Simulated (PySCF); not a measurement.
**Checking a proposed structure**

A compound C₄H₁₀O₃ gives the data below (simulated from a calculation) and was assigned the structure `COC(OC)OC`.

$^{13}$C{$^{1}$H} NMR (computed): δ 109.6 (CH), 66.3 (CH2), 56.4 (CH3, 2C).

$^{1}$H NMR (500 MHz, computed): δ 4.20 (t, 1H), 3.94 (d, 2H), 3.58 (s, 6H), 1.04 (br s, 1H).

No solvent model, averaged over atoms made equivalent by symmetry, fast rotation or ring inversion, single conformer, non-relativistic. Structure optimised with GFN2-xTB; shielding tensors at PBE0/pcSseg-1 (GIAO); PySCF.

Shifts are taken against calculated references (same method and geometry level): $^{1}$H (σ = 31.72 ppm), $^{13}$C (σ = 186.93 ppm) against TMS.

(1) Compare with the shifts computed for the proposed structure, pairing carbons in order of shift.

(2) Which isomer fits?

## Answers

(1) Atom-mapped SMILES (the numbers label the heavy atoms): `[CH3:1][O:2][CH:3]([O:4][CH3:5])[O:6][CH3:7]`; H(Xn) means a hydrogen on atom n.

```tsv
atom	computed for proposal	given list	difference
C3	120.3	109.6	+10.7
C1	53.3	66.3	-13.0
C5	53.3	56.4	-3.1
C7	53.3	56.4	-3.1
```

The rms difference is 8.7 ppm and the largest -13.0 ppm at C1 (methyl carbon bonded to O). The proposal also would give 2 carbon signals, not 3. The carbon types in order of shift don't match either: CH, CH3, CH3, CH3 for the proposal against CH, CH2, CH3, CH3 in the data. The proposal doesn't fit.

(2) `COC(CO)OC`.

Carbon types of the structure: 1 × CH, 1 × CH2, 2 × CH3, leaving 1 H on heteroatoms. δC 109.6: sp3 carbon bearing two oxygens; 2 electronegative neighbours deshield it. δC 66.3: sp3 CH2 bonded to O; the inductive effect lowers its shielding. δH 3.58: hydrogen on a methyl carbon bonded to O; its carbon carries O, hence the downfield position. δH 1.04: hydrogen on an alcohol oxygen; exchangeable, gas-phase position.

The data come from this structure; uniqueness wasn't tested.

Exchangeable OH/NH protons stand at their gas-phase positions; hydrogen bonding in a real sample shifts them, mostly to higher δ. Shifts are as computed. Against solution values, carbons near 30 ppm lie about +3 ppm off and those near 130 ppm about +5 ppm. Of 1211 compounds with measured shifts, 218 miss one by over three times the rms of a fit or turn the order of signals round; such compounds aren't used in these exercises. No couplings were computed; multiplicities are counted from neighbouring protons, with m where these are inequivalent, close in shift, in a saturated or five-membered ring or joined by F or P, and br s for small geminal =CH2 splittings.

Timing: of two timed runs behind this (PBE0/pcSseg-1 NMR shielding; inputs of 17 atoms), the shorter needed 17 s of wall time and the longer 53 s, on one thread of Intel Xeon Platinum 8259CL (where recorded). Some hosts were shared with other jobs.
